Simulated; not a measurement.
# A basis-limit estimate, worked out

An elementary step of CH$_{5}$AlCl$_{2}$O, closed shell (CH₃AlCl₂ ([CH3][Al]([Cl])[Cl]) + H₂O → AlHCl₂O ([OH][Al]([Cl])[Cl]) + CH₄; bonds formed: C2–H5; dative contacts that become bonds: Al1–O6; bonds broken: Al1–C2, H5–O6). “Start” is the structure reached by relaxing down from the saddle towards the reactants; PBE0-D4/def2-TZVP structures. The saddle:

Al1  (-0.830, 0.563, -0.006)
C2  (1.187, 0.052, -0.191)
Cl3  (-1.881, 0.425, -1.823)
Cl4  (-1.076, 2.289, 1.148)
H5  (0.193, -0.836, 0.415)
O6  (-0.905, -1.027, 0.896)
H7  (1.252, 0.596, -1.143)
H8  (1.760, 0.595, 0.561)
H9  (1.709, -0.888, -0.403)
H10  (-1.408, -1.769, 0.547)
(Å)

Program: an electronic-structure code. Basis: def2-TZVPP and def2-QZVPP. Cores are frozen in the correlated methods.

Energies in eV:

| quantity | saddle | start |
| --- | --- | --- |
| Hartree–Fock, triple zeta (X = 3) | -34743.17150 | -34744.63012 |
| Hartree–Fock, quadruple zeta (X = 4) | -34744.21866 | -34745.67093 |
| MP2 correlation, X = 3 | -24.79061 | -24.26373 |
| MP2 correlation, X = 4 | -26.93649 | -26.41331 |
| CCSD(T) correlation, X = 3 | -27.15423 | -26.69772 |

Question: Work out the barrier at the basis limit: extrapolate Hartree–Fock as E(X) = E∞ + A exp(−7.88 √X) and the MP2 correlation as E(X) = E∞ + B X^−2.97 (the exponents that Neese and Valeev fitted for def2-TZVPP and QZVPP), then add CCSD(T) − MP2 in triple zeta.

Answer: Each step is linear, so take the differences first (saddle − start): Hartree–Fock 1.45862 (X = 3) and 1.45227 (X = 4); MP2 correlation -0.52688 and -0.52318; CCSD(T) correlation -0.45651.
Two points give E∞ = E(4) + w [E(4) − E(3)], with w = 1/(exp(7.88 (2 − √3)) − 1) = 0.1377 for Hartree–Fock and w = 1/((4/3)^2.97 − 1) = 0.7407 for the correlation.
Hartree–Fock: 1.45227 + 0.1377 × (-0.00635) = 1.4514 eV.
MP2 correlation: -0.52318 + 0.7407 × 0.00370 = -0.5204 eV.
CCSD(T) − MP2: -0.45651 − (-0.52688) = 0.0704 eV.
Sum: 1.4514 + (-0.5204) + 0.0704 = 1.0014 eV, or 23.09 kcal/mol. Plain CCSD(T) in triple zeta gives 1.0021 eV, so the larger basis shifts the result by -0.0007 eV.

No T1 diagnostic of these runs exceeds 0.010.

The step is the kind of ligand exchange by which a precursor binds to a hydroxyl group, or is hydrolysed, in atomic layer deposition of oxides.

Labels in which every atom is bracketed show which atoms are joined, not bond orders.

For scale, one of the runs: CCSD(T)/def2-TZVPP, 258 basis functions, launched by `dft run in.yaml --threads 8 --pin off --events-out ev --progress --plain --max-ram 19148MiB`. Time: 100 s of wall clock on 8 CPU threads of an Intel Xeon; the host was shared. Peak host memory: 5.6 GiB.
